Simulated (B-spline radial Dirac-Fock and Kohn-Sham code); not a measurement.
Model: ΔSCF Dirac-Fock with Breit, self-energy and vacuum polarisation, finite nucleus, configuration average. Program: a radial atomic solver. Free neutral atoms.

Question: Order these X-ray lines by photon energy, lowest first.
A. Ra Lγ1
B. Mo Kβ1
C. Tl Lγ5
D. Bk Lℓ
E. Sr Kβ1
F. Pu Lβ1

Answer: D (12880.6 eV), C (13844.5 eV), E (15832.3 eV), A (17842.5 eV), F (18292.6 eV), B (19603.3 eV).

Values without a named source are computed, but for edge energies of neutral atoms, which are taken from tables.
